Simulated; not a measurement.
The numbers below are computed, except where a source is named.
All-electron atom: Tl II in [Hg]. Code: a radial shooting solver on a logarithmic mesh with Libxc functionals. Model: Dirac Kohn-Sham, RPBE, spin-unpolarised, spherical densities, finite nucleus; Fermi nuclear charge, rms radius 5.4759 fm.

Normalised radial functions P(r) = r R(r) (large component), r in bohr:

```
   r/bohr * 5d5/2 (the largest magnitude, 0.939, reaches the edge; | marks zero)
0.0008313                             *
 0.001312                             *
 0.002053                             *
 0.003213                             *
 0.005029                             *
 0.007871                             *
  0.01242                             *
  0.01944                             |*
  0.03042                             | *
  0.04762                             |   *
  0.07453                             |       *
   0.1176                             |        *
    0.184                             |*
   0.2881                 *           |
   0.4509                     *       |
   0.7057                             |             *
    1.113                             |                          *
    1.743                             |                  *
    2.728                             |      *
    4.269                             |*
    6.682                             *
```

5d5/2: eigenvalue -21.839 eV, 2 radial nodes at r = 0.188, 0.541 bohr, <r> = 1.41 bohr, 90 % of the charge inside 2.16 bohr.

The calculation behind this took 0.18 s of wall time on one thread (processor not recorded).
